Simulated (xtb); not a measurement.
H$_{2}$Al$_{2}$Br$_{4}$O$_{2}$, singlet, geometry from GFN2-xTB (such geometries of metal compounds can be far from the true shape).

Input for xtb:
```
$ xtb mol.xyz --gfn 0 --alpb dmso --json

# file mol.xyz
10

Al     1.38701009     0.11233552    -0.00946622
Al    -1.38701009    -0.11233552     0.00946622
O     -0.09847626     1.21491156    -0.01160430
H     -0.17618393     2.17359896    -0.02076126
Br     2.46872936     0.21877286     1.95431315
Br     2.44502965     0.17919805    -1.98784913
O      0.09847626    -1.21491156     0.01160430
H      0.17618393    -2.17359896     0.02076126
Br    -2.44502965    -0.17919805     1.98784913
Br    -2.46872936    -0.21877286    -1.95431315
```

Problem. What does this run give for the partial charges in atom order, HOMO-LUMO gap, total energy?

Solution. 
The partial charges in atom order is Al1 0.40, Al2 0.40, O3 -0.38, H4 0.34, Br5 -0.18, Br6 -0.18, O7 -0.38, H8 0.34, Br9 -0.18, Br10 -0.18, the HOMO-LUMO gap is 5.60 eV and the total energy is -24.9940 Eh. Although the input asks for DMSO, this GFN0-xTB run reports a solvation energy of zero, so these values shouldn't be read as showing a solvent effect.
